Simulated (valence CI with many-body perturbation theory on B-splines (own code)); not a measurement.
## Sg⁹¹⁺: calculated level list

Computed by relativistic CI+MBPT: five valence electrons over a frozen Dirac-Fock core [Ne], a basis of 11 s, 11 p, 10 d, 8 f, 5 g, 2 h functions for each j, with the one-electron correlation potential Σ1 (screened to all orders), the two-electron term Σ2, the three-electron term Σ3, Breit, model QED; selected single and double excitations, second order for the rest, scaled by the run's own slope (own B-spline code, finite nucleus).

No measured spectrum was set against this ion. As an estimate, large intervals hold to a few tenths of a per cent, small ones and those within an open d or f shell to about a per cent. Among the levels kept, up to 3800 cm⁻¹ of a level comes from second order outside the variational space, and about a tenth of that is noise between levels of different J, which matters for small intervals.

Levels 46 to 90 of 178, with energies above the lowest level, (3s^2 3p1/2^2 3p3/2) J=3/2. "Leading %" is the weight of the configuration and term that name the level; weights of strongly mixed levels are sums over their largest components and can fall short. In the jj column 3d3/2^4 stands for four electrons in 3d with j = 3/2.

| No. | Configuration | Term | J | E (eV) | Leading % | Second component | g | Leading jj |
| --- | --- | --- | --- | --- | --- | --- | --- | --- |
| 46 | 3s.3p3.3d | 2P° | 3/2 | 3351.6 | 25 | 10 % 3s.3p3.3d 4P° | 1.341 | 3s 3p1/2^2 3p3/2 3d5/2 (76 %) |
| 47 | 3s2.3p.3d2 | 2F° | 5/2 | 3353.8 | 11 | 11 % 3s2.3p.3d2 2D° | 1.054 | 3s^2 3p1/2 3d3/2 3d5/2 (54 %) |
| 48 | 3s2.3p.3d2 | 4D° | 3/2 | 3356.0 | 43 | 18 % 3s2.3p.3d2 2D° | 1.116 | 3s^2 3p1/2 3d3/2 3d5/2 (95 %) |
| 49 | 3s2.3p.3d2 | 2H° | 9/2 | 3359.7 | 56 | 31 % 3s2.3p.3d2 2G° | 0.984 | 3s^2 3p1/2 3d3/2 3d5/2 (99 %) |
| 50 | 3s2.3p.3d2 | 4P° | 1/2 | 3363.0 | 39 | 23 % 3s2.3p.3d2 4D° | 1.558 | 3s^2 3p1/2 3d3/2 3d5/2 (79 %) |
| 51 | 3s2.3p.3d2 | 4D° | 5/2 | 3431.0 | 13 | 13 % 3s2.3p.3d2 4F° | 1.129 | 3s^2 3p1/2 3d3/2 3d5/2 (67 %) |
| 52 | 3s2.3p.3d2 | 2F° | 7/2 | 3432.1 | 40 | 23 % 3s2.3p.3d2 2G° | 1.094 | 3s^2 3p1/2 3d3/2 3d5/2 (80 %) |
| 53 | 3s2.3p.3d2 | 2P° | 3/2 | 3444.7 | 22 | 16 % 3s2.3p.3d2 4D° | 1.290 | 3s^2 3p1/2 3d3/2 3d5/2 (74 %) |
| 54 | 3s.3p2.3d2 | 4F | 7/2 | 3665.6 | 30 | 12 % 3s.3p2.3d2 6F | 1.184 | 3s 3p1/2^2 3d3/2 3d5/2 (100 %) |
| 55 | 3s.3p2.3d2 | 4F | 5/2 | 3670.7 | 24 | 14 % 3s.3p2.3d2 6G | 1.147 | 3s 3p1/2^2 3d3/2 3d5/2 (100 %) |
| 56 | 3s.3p2.3d2 | 4P | 3/2 | 3682.8 | 30 | 21 % 3s.3p2.3d2 6D | 1.523 | 3s 3p1/2^2 3d3/2 3d5/2 (100 %) |
| 57 | 3s.3p2.3d2 | 2G | 9/2 | 3692.0 | 31 | 14 % 3s.3p2.3d2 4F | 1.137 | 3s 3p1/2^2 3d3/2 3d5/2 (100 %) |
| 58 | 3s.3p2.3d2 | 2F | 5/2 | 3698.1 | 26 | 12 % 3s.3p2.3d2 4G | 1.086 | 3s 3p1/2^2 3d3/2 3d5/2 (100 %) |
| 59 | 3s.3p2.3d2 | 2G | 7/2 | 3706.5 | 35 | 21 % 3s.3p2.3d2 4H | 0.923 | 3s 3p1/2^2 3d3/2 3d5/2 (100 %) |
| 60 | 3s.3p2.3d2 | 2P | 3/2 | 3712.1 | 23 | 8 % 3s.3p2.3d2 4D | 1.094 | 3s 3p1/2^2 3d3/2 3d5/2 (99 %) |
| 61 | 3s.3p2.3d2 | 2P | 1/2 | 3721.7 | 34 | 20 % 3s.3p2.3d2 4D | 1.280 | 3s 3p1/2^2 3d3/2 3d5/2 (99 %) |
| 62 | 3s2.3p.3d2 | 4D° | 7/2 | 3792.2 | 41 | 27 % 3s2.3p.3d2 2F° | 1.227 | 3s^2 3p1/2 3d5/2^2 (99 %) |
| 63 | 3s2.3p.3d2 | 2G° | 9/2 | 3798.8 | 38 | 25 % 3s2.3p.3d2 4G° | 1.107 | 3s^2 3p1/2 3d5/2^2 (100 %) |
| 64 | 3s2.3p.3d2 | 2P° | 3/2 | 3810.3 | 30 | 24 % 3s2.3p.3d2 2D° | 1.291 | 3s^2 3p1/2 3d5/2^2 (99 %) |
| 65 | 3s2.3p.3d2 | 2F° | 5/2 | 3814.0 | 39 | 29 % 3s2.3p.3d2 2D° | 1.066 | 3s^2 3p1/2 3d5/2^2 (100 %) |
| 66 | 3s2.3p.3d2 | 2P° | 1/2 | 3853.9 | 70 | 21 % 3s2.3p.3d2 4D° | 0.621 | 3s^2 3p1/2 3d5/2^2 (99 %) |
| 67 | 3s.3p2.3d2 | 4F | 9/2 | 4111.1 | 35 | 13 % 3s.3p2.3d2 6D | 1.256 | 3s 3p1/2^2 3d5/2^2 (100 %) |
| 68 | 3s.3p2.3d2 | 4P | 5/2 | 4135.4 | 23 | 16 % 3s.3p2.3d2 2D | 1.329 | 3s 3p1/2^2 3d5/2^2 (100 %) |
| 69 | 3s.3p2.3d2 | 2F | 7/2 | 4146.4 | 27 | 10 % 3s.3p2.3d2 2G | 1.078 | 3s 3p1/2^2 3d5/2^2 (100 %) |
| 70 | 3s.3p2.3d2 | 2D | 3/2 | 4155.8 | 27 | 15 % 3s.3p2.3d2 4F | 1.034 | 3s 3p1/2^2 3d5/2^2 (99 %) |
| 71 | 3s.3p2.3d2 | 4P | 1/2 | 4184.7 | 42 | 20 % 3s.3p2.3d2 2S | 1.951 | 3s 3p1/2^2 3d5/2^2 (99 %) |
| 72 | 3s2.3p3 | 2P° | 3/2 | 4376.4 | 50 | 28 % 3s2.3p3 2D° | 1.299 | 3s^2 3p3/2^3 (99 %) |
| 73 | 3s.3p4 | 4P | 3/2 | 4655.3 | 64 | 16 % 3s.3p4 2D | 1.447 | 3s 3p1/2 3p3/2^3 (80 %) |
| 74 | 3s.3p4 | 2D | 5/2 | 4689.0 | 57 | 27 % 3s.3p4 4P | 1.273 | 3s 3p1/2 3p3/2^3 (83 %) |
| 75 | 3s.3p4 | 2P | 1/2 | 4712.9 | 36 | 22 % 3s2.3p2.3d 4P | 1.502 | 3s 3p1/2 3p3/2^3 (55 %) |
| 76 | 3s.3p4 | 2P | 3/2 | 4719.0 | 30 | 21 % 3s.3p4 4P | 1.193 | 3s 3p1/2 3p3/2^3 (68 %) |
| 77 | 3s2.3p2.3d | 2F | 7/2 | 4756.6 | 40 | 29 % 3s2.3p2.3d 2G | 1.076 | 3s^2 3p3/2^2 3d3/2 (99 %) |
| 78 | 3s2.3p2.3d | 4D | 5/2 | 4766.6 | 23 | 22 % 3s2.3p2.3d 2F | 1.138 | 3s^2 3p3/2^2 3d3/2 (84 %) |
| 79 | 3s2.3p2.3d | 4D | 3/2 | 4780.8 | 24 | 14 % 3s2.3p2.3d 4P | 1.089 | 3s^2 3p3/2^2 3d3/2 (78 %) |
| 80 | 3s2.3p2.3d | 4P | 1/2 | 4788.8 | 30 | 30 % 3s.3p4 2P | 1.615 | 3s^2 3p3/2^2 3d3/2 (55 %) |
| 81 | 3s2.3p2.3d | 2D | 3/2 | 4802.1 | 46 | 18 % 3s.3p4 2D | 0.838 | 3s^2 3p3/2^2 3d3/2 (70 %) |
| 82 | 3s.3p3.3d | 6D° | 3/2 | 4977.6 | 30 | 21 % 3s.3p3.3d 4D° | 1.240 | 3s 3p1/2 3p3/2^2 3d3/2 (88 %) |
| 83 | 3s.3p3.3d | 6D° | 1/2 | 4990.0 | 47 | 20 % 3s.3p3.3d 4D° | 2.156 | 3s 3p1/2 3p3/2^2 3d3/2 (98 %) |
| 84 | 3s.3p3.3d | 4F° | 5/2 | 4995.0 | 36 | 24 % 3s.3p3.3d 6D° | 1.180 | 3s 3p1/2 3p3/2^2 3d3/2 (97 %) |
| 85 | 3s.3p3.3d | 4G° | 7/2 | 5013.3 | 38 | 18 % 3s.3p3.3d 4F° | 1.144 | 3s 3p1/2 3p3/2^2 3d3/2 (99 %) |
| 86 | 3s.3p3.3d | 2G° | 9/2 | 5034.1 | 50 | 39 % 3s.3p3.3d 4G° | 1.126 | 3s 3p1/2 3p3/2^2 3d3/2 (99 %) |
| 87 | 3p5 | 2P° | 3/2 | 5039.4 | 23 | 19 % 3s.3p3.3d 4F° | 1.068 | 3s 3p1/2 3p3/2^2 3d3/2 (68 %) |
| 88 | 3s.3p3.3d | 4F° | 3/2 | 5050.8 | 24 | 20 % 3p5 2P° | 1.071 | 3s 3p1/2 3p3/2^2 3d3/2 (74 %) |
| 89 | 3s.3p3.3d | 2F° | 7/2 | 5060.7 | 29 | 16 % 3s.3p3.3d 4F° | 1.135 | 3s 3p1/2 3p3/2^2 3d3/2 (82 %) |
| 90 | 3s.3p3.3d | 4D° | 1/2 | 5064.6 | 44 | 15 % 3s2.3p.3d2 4D° | 0.510 | 3s 3p1/2 3p3/2^2 3d3/2 (76 %) |

Timing: the run behind this took 2.5 min of wall time on one thread of Arm Neoverse V2. The host was shared with other jobs.
